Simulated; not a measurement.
Cm11+, 85 electrons, occupied as [Hg] 5f(5/2: 2, 7/2: 0) 6p(1/2: 2, 3/2: 1) (not the ground configuration).

All-electron calculation, Dirac Kohn-Sham, relativistic LDA (MacDonald-Vosko exchange, VWN5 correlation), spin-unpolarised, spherical densities, finite nucleus; Fermi nuclear charge, rms radius 5.8153 fm. Program: a radial shooting solver on a logarithmic mesh with Libxc functionals.

Energy parts (hartree):
| part | energy |
|---|---|
| total | -31214.1827 |
| kinetic | 38913.7625 |
| electron-nucleus | -80713.7486 |
| Hartree | 11001.1952 |
| exchange-correlation | -415.3919 |

Orbitals (lengths in bohr, moments of r in powers of bohr):
[
 {"orbital": "1s1/2", "occ.": "2", "eigenvalue (hartree)": "-4685.857", "<1/r>": "131.6"},
 {"orbital": "2s1/2", "occ.": "2", "eigenvalue (hartree)": "-895.9221", "<1/r>": "33.60"},
 {"orbital": "2p1/2", "occ.": "2", "eigenvalue (hartree)": "-866.7336", "<1/r>": "33.59"},
 {"orbital": "2p3/2", "occ.": "4", "eigenvalue (hartree)": "-695.4613", "<1/r>": "23.86"},
 {"orbital": "3s1/2", "occ.": "2", "eigenvalue (hartree)": "-234.5640", "<1/r>": "12.18"},
 {"orbital": "3p1/2", "occ.": "2", "eigenvalue (hartree)": "-221.0007", "<1/r>": "12.10"},
 {"orbital": "3p3/2", "occ.": "4", "eigenvalue (hartree)": "-181.0376", "<1/r>": "9.519"},
 {"orbital": "3d3/2", "occ.": "4", "eigenvalue (hartree)": "-159.4703", "<1/r>": "9.431"},
 {"orbital": "3d5/2", "occ.": "6", "eigenvalue (hartree)": "-151.5070", "<1/r>": "8.930"},
 {"orbital": "4s1/2", "occ.": "2", "eigenvalue (hartree)": "-66.23440", "<1/r>": "5.239"},
 {"orbital": "4p1/2", "occ.": "2", "eigenvalue (hartree)": "-59.98626", "<1/r>": "5.135"},
 {"orbital": "4p3/2", "occ.": "4", "eigenvalue (hartree)": "-49.30970", "<1/r>": "4.242"},
 {"orbital": "4d3/2", "occ.": "4", "eigenvalue (hartree)": "-39.33558", "<1/r>": "4.073"},
 {"orbital": "4d5/2", "occ.": "6", "eigenvalue (hartree)": "-37.38672", "<1/r>": "3.896"},
 {"orbital": "4f5/2", "occ.": "6", "eigenvalue (hartree)": "-24.19562", "<1/r>": "3.652"},
 {"orbital": "4f7/2", "occ.": "8", "eigenvalue (hartree)": "-23.66573", "<1/r>": "3.585"},
 {"orbital": "5s1/2", "occ.": "2", "eigenvalue (hartree)": "-20.11546", "<1/r>": "2.377"},
 {"orbital": "5p1/2", "occ.": "2", "eigenvalue (hartree)": "-17.57556", "<1/r>": "2.271"},
 {"orbital": "5p3/2", "occ.": "4", "eigenvalue (hartree)": "-14.83746", "<1/r>": "1.941"},
 {"orbital": "5d3/2", "occ.": "4", "eigenvalue (hartree)": "-11.04785", "<1/r>": "1.744"},
 {"orbital": "5d5/2", "occ.": "6", "eigenvalue (hartree)": "-10.61875", "<1/r>": "1.679"},
 {"orbital": "6s1/2", "occ.": "2", "eigenvalue (hartree)": "-7.75128", "<1/r>": "1.124"},
 {"orbital": "6p1/2", "occ.": "2", "eigenvalue (hartree)": "-6.84030", "<1/r>": "1.051"},
 {"orbital": "5f5/2", "occ.": "2", "eigenvalue (hartree)": "-6.32127", "<1/r>": "1.327"},
 {"orbital": "5f7/2", "occ.": "0", "eigenvalue (hartree)": "-6.24346", "<1/r>": "1.307"},
 {"orbital": "6p3/2", "occ.": "1", "eigenvalue (hartree)": "-6.13639", "<1/r>": "0.9325"}
]

The highest occupied level is 6p3/2 at -166.98 eV. The configuration is held as typed, so some empty levels lie below it. Summed over all electrons, <r^2> = 26.62 bohr^2, which gives a Langevin (diamagnetic) susceptibility term of -21.1 x 10^-6 cm^3/mol. The density falls to 0.001 e/bohr^3 at r = 2.59 bohr.

The calculation behind this took 0.17 s of wall time on one thread (processor not recorded).
